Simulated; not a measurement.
A set of 12 reactions (silylene extrusion), with CCSD(T)/CBS values in kJ/mol:

| reaction | ΔE |
| --- | --- |
| `[SiH3]O[SiH2]CCl` → `CCl` + `[SiH]O[SiH3]` | 194.9 |
| `CS[SiH2]CF` → `CF` + `CS[SiH]` | 137.7 |
| `O[SiH2][SiH2][SiH3]` → `O[SiH]` + `[SiH3][SiH3]` | 182.1 |
| `F[SiH2]/C=C/[SiH3]` → `F/C=C/[SiH3]` + `[SiH2]` | 436.4 |
| `FC(F)([SiH3])[SiH3]` → `FC(F)[SiH3]` + `[SiH2]` | 207.5 |
| `[OH][Al-]([OH])([OH])[OH+][SiH3]` → `[OH][Al-]([OH])([OH])[OH2+]` + `[SiH2]` | 319.9 |
| `CS[SiH2]CF` → `CSCF` + `[SiH2]` | 305.5 |
| `CNC[SiH3]` → `CNC` + `[SiH2]` | 223.5 |
| `[F][Ga-]([F])([F])[OH+][SiH3]` → `[OH2+][Ga-]([F])([F])[F]` + `[SiH2]` | 320.6 |
| `CS[Si](O)(O)F` → `OF` + `CS[Si]O` | 825.5 |
| `CO[SiH2]N[SiH3]` → `N[SiH3]` + `CO[SiH]` | 255.0 |
| `N=CC(F)[SiH3]` → `N=CCF` + `[SiH2]` | 209.7 |

Gas-phase electronic energies from the program, PBE0-D4/def2-TZVP geometries. CCSD(T)/CBS adds triple-zeta CCSD(T) − MP2 to the extrapolated MP2 energy (def2 sets, frozen cores). This one scheme is used for every species. Double bonds are as drawn, so ΔE can hold a change between cis and trans. DFT in def2-TZVPP. B3LYP here is the variant with VWN-RPA as its local correlation; programs differ in this. For Ga outer-core shells are correlated without core-valence functions, which leaves a few kJ/mol of doubt a bond. Scalar relativity is left out up to krypton. One conformer a species, not always the lowest. Close contacts that the SMILES don't draw, and that count in the energies: Si···O 2.08 Å in `[OH][Al-]([OH])([OH])[OH+][SiH3]`.

(1) Give the mean, mean absolute and largest difference (level minus CCSD(T)/CBS, kJ/mol) for: PBE0-D4, B3LYP-D4, B2PLYP, PBE, r2SCAN, PBE0, B3LYP, HF/def2-TZVPP, CCSD/def2-TZVPP, CCSD(T)/def2-TZVPP, HF/def2-QZVPP, MP2/def2-QZVPP, SCS-MP2/def2-QZVPP, MP2/CBS(def2). (Estimate.)

The largest T1 diagnostic in the set is 0.016, for `O[SiH]` (customary mark 0.02).

CCSD(T)/CBS is a level of theory with its own doubt, and the functionals carry their triple-zeta basis error, so these figures describe this set and don't rank the functionals.

Results:

(1) Computed: 
| level | mean | mean absolute | largest |
| --- | --- | --- | --- |
| PBE0-D4 | 4.6 | 9.6 | -22.4 |
| B3LYP-D4 | -8.4 | 8.4 | -32.6 |
| B2PLYP | -8.9 | 8.9 | -17.4 |
| PBE | -18.4 | 18.4 | -77.6 |
| r2SCAN | 11.7 | 13.4 | 19.7 |
| PBE0 | -3.6 | 7.3 | -30.0 |
| B3LYP | -23.3 | 23.3 | -46.6 |
| HF/def2-TZVPP | -12.9 | 18.7 | 35.1 |
| CCSD/def2-TZVPP | -10.0 | 10.0 | -14.9 |
| CCSD(T)/def2-TZVPP | -7.9 | 7.9 | -13.5 |
| HF/def2-QZVPP | -11.6 | 18.3 | 39.9 |
| MP2/def2-QZVPP | 17.7 | 17.7 | 36.4 |
| SCS-MP2/def2-QZVPP | 6.1 | 6.5 | 16.6 |
| MP2/CBS(def2) | 20.6 | 20.6 | 40.5 |

Wall-clock times of runs on species here (3 to 14 atoms): PBE0-D4/def2-TZVPP single point (29 runs), 0.25 to 7.5 s each on 2 to 4 threads; B3LYP-D4/def2-TZVPP single point (29 runs), 0.3 to 12 s each on 2 to 4 threads; CCSD(T)/def2-QZVPP single point (7 runs), 2.1 to 49 s each on 2 to 4 threads, plus one NVIDIA H100 GPU for one of the runs; PBE0-D4/def2-TZVP relaxation (29 runs), 1.3 s to 2.7 min each on 2 to 4 threads; CCSD(T)/def2-TZVPP single point (29 runs), 0.35 s to 25 min each on 2 to 4 threads, plus one NVIDIA H100 GPU for one of the runs; PBE0-D4/def2-TZVP vibrational analysis (27 runs), 0.9 s to 3.8 min each on 2 to 4 threads. They ran on various AMD EPYC and Arm Neoverse processors (where recorded). Some hosts and some GPUs were shared with other jobs. The program was a development build.
